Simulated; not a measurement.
Ligand-field states of cis-[MnF2(acac)2]- (C₁₀H₁₄F₂MnO₄⁻) at its PBE-D4/def2-SVP geometry (relaxed as a quintet).

Cartesian coordinates in Å:
```
Mn 0.0404 -0.4773 -1.5386
F 0.2458 0.9416 -2.6130
F -0.0149 -1.6711 -2.8634
O 0.1335 0.7773 0.0441
C -0.5659 1.8375 0.1866
C 0.0812 2.9053 1.0542
C -1.8295 2.0826 -0.3837
C -2.5362 1.1288 -1.1779
C -3.8747 1.5464 -1.7836
O -2.1422 -0.0394 -1.4342
H -0.5879 3.7614 1.2682
H 0.4184 2.4498 2.0081
H 0.9935 3.2747 0.5398
H -2.2997 3.0595 -0.1973
H -4.2829 2.4829 -1.3541
H -4.6074 0.7238 -1.6578
H -3.7369 1.6880 -2.8768
O 2.1947 -0.7426 -1.0353
C 2.5872 -1.1737 0.0801
C 4.0312 -0.8501 0.4614
C 1.7999 -1.9202 1.0066
C 0.4471 -2.2617 0.8007
C -0.2644 -3.1151 1.8411
O -0.2818 -1.9256 -0.1904
H 4.1010 0.2365 0.6813
H 4.3955 -1.4159 1.3417
H 4.6913 -1.0437 -0.4081
H 2.2820 -2.2750 1.9294
H 0.3966 -3.4328 2.6706
H -0.6943 -4.0114 1.3481
H -1.1205 -2.5403 2.2522
```

CASSCF(4,5) on the Mn 3d shell in def2-SVP, averaged with equal weights over 5 quintets and 12 triplets and 6 singlets, then SC-NEVPT2; no spin–orbit coupling. The space holds no ligand orbitals and no second d shell, so covalent complexes are described poorly.

(1) Estimate the states' energies above the lowest.

## Answers

(1) 
```json
{"state": "quintet 1", "CASSCF (eV)": "0.00", "NEVPT2 (eV)": "0.00"}
{"state": "quintet 2", "CASSCF (eV)": "1.66", "NEVPT2 (eV)": "1.85"}
{"state": "quintet 3", "CASSCF (eV)": "2.09", "NEVPT2 (eV)": "2.39"}
{"state": "quintet 4", "CASSCF (eV)": "2.50", "NEVPT2 (eV)": "2.82"}
{"state": "quintet 5", "CASSCF (eV)": "2.55", "NEVPT2 (eV)": "2.88"}
{"state": "triplet 1", "CASSCF (eV)": "2.29", "NEVPT2 (eV)": "2.02"}
{"state": "triplet 2", "CASSCF (eV)": "2.33", "NEVPT2 (eV)": "2.07"}
{"state": "triplet 3", "CASSCF (eV)": "2.58", "NEVPT2 (eV)": "2.38"}
{"state": "triplet 4", "CASSCF (eV)": "2.91", "NEVPT2 (eV)": "2.79"}
{"state": "triplet 5", "CASSCF (eV)": "3.26", "NEVPT2 (eV)": "3.03"}
{"state": "triplet 6", "CASSCF (eV)": "3.33", "NEVPT2 (eV)": "3.15"}
{"state": "triplet 7", "CASSCF (eV)": "3.38", "NEVPT2 (eV)": "3.20"}
{"state": "triplet 8", "CASSCF (eV)": "3.42", "NEVPT2 (eV)": "3.24"}
{"state": "triplet 9", "CASSCF (eV)": "3.72", "NEVPT2 (eV)": "3.42"}
{"state": "triplet 10", "CASSCF (eV)": "4.02", "NEVPT2 (eV)": "3.92"}
{"state": "triplet 11", "CASSCF (eV)": "4.06", "NEVPT2 (eV)": "3.97"}
{"state": "triplet 12", "CASSCF (eV)": "4.08", "NEVPT2 (eV)": "4.01"}
{"state": "singlet 1", "CASSCF (eV)": "3.69", "NEVPT2 (eV)": "3.35"}
{"state": "singlet 2", "CASSCF (eV)": "3.74", "NEVPT2 (eV)": "3.44"}
{"state": "singlet 3", "CASSCF (eV)": "3.76", "NEVPT2 (eV)": "3.46"}
{"state": "singlet 4", "CASSCF (eV)": "3.99", "NEVPT2 (eV)": "3.79"}
{"state": "singlet 5", "CASSCF (eV)": "4.05", "NEVPT2 (eV)": "3.66"}
{"state": "singlet 6", "CASSCF (eV)": "4.49", "NEVPT2 (eV)": "4.05"}
```
The lowest NEVPT2 state is a quintet. It took 9.1 min on 2 threads of AMD EPYC 7R13 on a shared host and a share (18 GiB) of an NVIDIA H100 80GB HBM3, peak host memory 3.1 GiB.
